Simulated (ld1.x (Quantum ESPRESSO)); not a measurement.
# Plane-wave convergence, TM potential for plutonium (Pu)

Pu (Z = 94), norm-conserving Troullier–Martins (Kleinman–Bylander form), made with ld1.x (Quantum ESPRESSO) 7.5 (PW91, scalar-relativistic). Core [Xe] 4f14 5d10, reference 5f6 6s2 6p6 6d0 7s2 7p0. Waves: 6s (bound): rc 2.05 bohr; 6d (bound, empty): rc 0.95 bohr; 5f (bound): rc 1.50 bohr; 6p (bound): rc 2.10 bohr. Local part: the p channel. Core correction: none.

Occupied shells without a wave of their own: 7s. They enter only through the test configuration that unscreens the potential.

The pseudo-atom Hamiltonian at the reference potential is diagonalised in spherical Bessel functions j_l(qr) that vanish at 20 bohr, with q² up to the cutoff. All-electron valence levels (Ry): 6s -3.6068, 7s -0.2863, 6d -0.1000, 5f -0.1479, 6p -1.6482, 7p -0.0735.

**Question.** How do the lowest levels (Ry) of each channel move with the cutoff, and are there ghosts?

**Answer.**

```tsv
cutoff (Ry)	s #1	s #2	d #1	d #2	f #1	p #1	p #2	p #3	Σ f·Δε (mRy)
8	-3.4099	-0.2956	-0.2599	0.0431	0.0980	-1.5971	-0.0716	0.0609	2211.8
12	-3.5248	-0.3015	-0.2932	0.0415	0.0979	-1.6025	-0.0723	0.0605	1937.7
18	-3.5922	-0.3112	-0.2950	0.0414	0.0979	-1.6325	-0.0735	0.0599	1603.3
30	-3.5978	-0.3128	-0.3016	0.0412	0.0979	-1.6464	-0.0745	0.0595	1505.2
40	-3.6056	-0.3135	-0.3022	0.0411	0.0978	-1.6473	-0.0745	0.0595	1482.8
50	-3.6064	-0.3137	-0.3024	0.0411	0.0975	-1.6481	-0.0745	0.0594	1474.0
60	-3.6065	-0.3137	-0.3025	0.0411	0.0941	-1.6482	-0.0745	0.0594	1453.0
80	-3.6068	-0.3137	-0.3025	0.0411	-0.1002	-1.6482	-0.0745	0.0594	285.8
110	-3.6069	-0.3137	-0.3025	0.0411	-0.1466	-1.6482	-0.0745	0.0594	7.6
140	-3.6069	-0.3137	-0.3028	0.0411	-0.1478	-1.6482	-0.0745	0.0594	0.4
180	-3.6069	-0.3137	-0.3032	0.0411	-0.1478	-1.6482	-0.0745	0.0594	0.2
400	-3.6069	-0.3137	-0.3083	0.0409	-0.1479	-1.6482	-0.0745	0.0594	0.0
```

Result: ghost state, extra bound levels that the all-electron valence spectrum of the same l lacks: d at -4.2 eV (a true bound ghost makes a file unfit for plane-wave use); 10 mRy is reached at 110 Ry and 1 mRy at 140 Ry.

Note: ghost state, extra bound levels that the all-electron valence spectrum of the same l lacks: d at -4.2 eV. A true bound ghost makes a file unfit for plane-wave use. The potential misses its own reference levels by up to 0.4 eV. The 6d radius (0.95 bohr) lies inside the outermost node of the all-electron wave (1.03 bohr), which a nodeless pseudo-wave cannot match soundly. 3 of 7 tests not solved or not reliable.

Run time: the calculation behind this needed 15 s of wall time on one thread (processor not recorded).
